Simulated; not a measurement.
Basis sets compared for (Me2Al-mu-NCS)2 (C₆H₁₂Al₂N₂S₂). Charge 0, multiplicity 1. Geometry PBE-D4/def2-SVP. The program on 2 threads of AMD EPYC 7R13 on a shared host and a share (18 GiB) of an NVIDIA H100 80GB HBM3; times are rough, and most runs start from earlier orbitals.

```tsv
atom	x (Å)	y (Å)	z (Å)
Al1	-0.876	-1.034	0.604
C2	-2.412	-0.404	1.648
C3	-0.369	-2.897	0.257
N4	-0.765	0.006	-1.105
C5	-1.463	0.011	-2.117
S6	-2.357	0.017	-3.414
Al7	0.878	1.035	-0.598
C8	2.399	0.371	-1.644
C9	0.396	2.909	-0.277
N10	0.755	0.011	1.119
C11	1.442	0.020	2.138
S12	2.321	0.031	3.444
H13	-3.370	-0.773	1.222
H14	-2.363	-0.769	2.696
H15	-2.468	0.703	1.683
H16	-0.171	-3.443	1.204
H17	-1.179	-3.446	-0.269
H18	0.545	-2.971	-0.367
H19	3.364	0.729	-1.223
H20	2.435	-0.738	-1.668
H21	2.353	0.727	-2.697
H22	0.211	3.450	-1.230
H23	-0.519	3.005	0.344
H24	1.213	3.450	0.248
```

Single mean-field runs in def2-TZVP are fitted with def2-universal-jkfit.

Binding counts from free atoms (Al doublet, C triplet, N quartet, S triplet, H doublet) in the same basis, without a counterpoise term.

| level | functions | energy (Eh) | HOMO (eV) | LUMO (eV) | binding per atom (eV) | wall time |
| --- | --- | --- | --- | --- | --- | --- |
| PBE-D4/def2-SVP | 244 | -1625.1029 | -6.10 | -2.38 | 4.30 | 5.5 s |
| PBE0-D4/def2-SVP | 244 | -1625.2406 | -7.34 | -1.61 | 4.21 | 4.3 s |

(1) Estimate the rows for PBE-D4/def2-TZVP, PBE0-D4/def2-TZVP (with forces).

Results:

(1) 
```json
{"level": "PBE-D4/def2-TZVP", "functions": "468", "energy (Eh)": "-1625.9353", "HOMO (eV)": "-6.21", "LUMO (eV)": "-2.56", "binding per atom (eV)": "4.27", "wall time": "7 s"}
{"level": "PBE0-D4/def2-TZVP (with forces)", "functions": "468", "energy (Eh)": "-1626.0617", "HOMO (eV)": "-7.40", "LUMO (eV)": "-1.74", "binding per atom (eV)": "4.18", "wall time": "7.5 s"}
```
